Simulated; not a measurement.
At3+, 82 electrons, occupied as [Hg] 6p2. Calculated with a radial shooting solver on a logarithmic mesh with Libxc functionals: scalar-relativistic Kohn-Sham, PBE, spin-polarised, spherical densities, finite nucleus; open shells are filled with parallel spins first (spin-orbit coupling, left out, can overturn this in heavy ions); Fermi nuclear charge, rms radius 5.5391 fm.

Unscreened Slater integrals over Kohn-Sham orbitals (eV). They are taken over the spin-up orbitals.

| integral | value |
|---|---|
| F0(6p,6p) | 10.877 |
| F2(6p,6p) | 6.0086 |
| F0(6p,6s) | 11.818 |
| G1(6p,6s) | 7.4842 |
| F0(6p,5d) | 13.204 |
| F2(6p,5d) | 4.4264 |
| G1(6p,5d) | 1.5731 |
| G3(6p,5d) | 1.4099 |
| F0(6p,5p) | 13.567 |
| F2(6p,5p) | 3.5640 |
| G0(6p,5p) | 0.62287 |
| G2(6p,5p) | 0.85254 |
| F0(6s,6s) | 13.206 |
| F0(6s,5d) | 15.517 |
| G2(6s,5d) | 3.0696 |
| F0(6s,5p) | 16.096 |
| G1(6s,5p) | 1.3319 |
| F0(5d,5d) | 21.957 |
| F2(5d,5d) | 11.581 |
| F4(5d,5d) | 7.7986 |
| F0(5d,5p) | 24.153 |
| F2(5d,5p) | 12.409 |
| G1(5d,5p) | 15.272 |
| G3(5d,5p) | 9.5598 |
| F0(5p,5p) | 27.326 |
| F2(5p,5p) | 14.762 |

Derived for the open shells (J is the average intra-shell exchange parameter used in DFT+U). 6p: J = F2/5 = 1.202 eV.

Run time: the run behind this took 2.1 s on one thread (processor not recorded).
